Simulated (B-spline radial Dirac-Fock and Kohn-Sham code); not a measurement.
Binding energies of Lr⁷⁸⁺

System: the Lr⁷⁸⁺ ion, [Ar] 3d7; nuclear rms radius 5.9465 fm (A = 266).

The run's input, task.json:

```json
{"items": [{
  "Z": 103,
  "q": 78,
  "cfg": [[1, 0, 2], [2, 0, 2], [2, 1, 6], [3, 0, 2], [3, 1, 6], [3, 2, 7]],
  "A": 266,
  "rrms": 5.9465,
  "do": ["binding"]
}]}
```

Command: `python xray_run.py task.json out`

Calculated with an atomic code on a B-spline grid, using multi-electron Dirac-Fock with separately optimised hole states, Breit and Lamb-shift corrections added in first order. Electron correlation is not included. Energies are counted from the vacuum level.

All terms are in eV, carry their sign (relaxation lowers the binding energy) and add up to the binding energy; ⟨r⟩ is the mean radius of the orbital in the initial state.

```csv
subshell,−ε (Koopmans),relaxation,Breit,self-energy,vacuum polarisation,binding energy,⟨r⟩ (bohr)
1s,160423.5,-59.07,-714.52,-551.65,165.07,159263.3,0.011
2s,36395.2,-18.54,-95.75,-99.36,29.31,36210.8,0.047
2p1/2,35460.5,-23.87,-157.63,-15.84,5.40,35268.6,0.037
2p3/2,28563.3,-17.10,-74.96,-9.86,-0.68,28460.7,0.049
3s,13588.0,-2.81,-22.95,-25.00,7.47,13544.7,0.120
3p1/2,13183.3,-3.63,-37.07,-5.00,1.60,13139.2,0.111
3p3/2,11418.0,-2.37,-17.28,-3.31,-0.18,11394.9,0.130
3d,10670.7,-3.26,-12.67,0.37,-0.19,10655.0,0.116
```

For the deepest level, K (1s), the Breit terms make up -0.449 % of the binding energy, QED -0.243 % and orbital relaxation -0.037 %.

Spin-orbit splittings: 2p 6807.8 eV, 3p 1744.4 eV.

Going to the tabulated ground configuration of the next ion removes an electron from M4,5 (3d), computed at 10655.0 eV. NIST lists 10520 ± 120 eV as the ionisation energy of this species (theoretical), -134.98 eV from the computed value. Where a p, d or f shell is open in either ion the computed value averages over both j values and all terms, while the table refers to the lowest levels; that difference holds spin-orbit splitting (largest in heavy or highly charged ions), term energies where several electrons share open shells, and correlation, and it can reach 10 % or more.
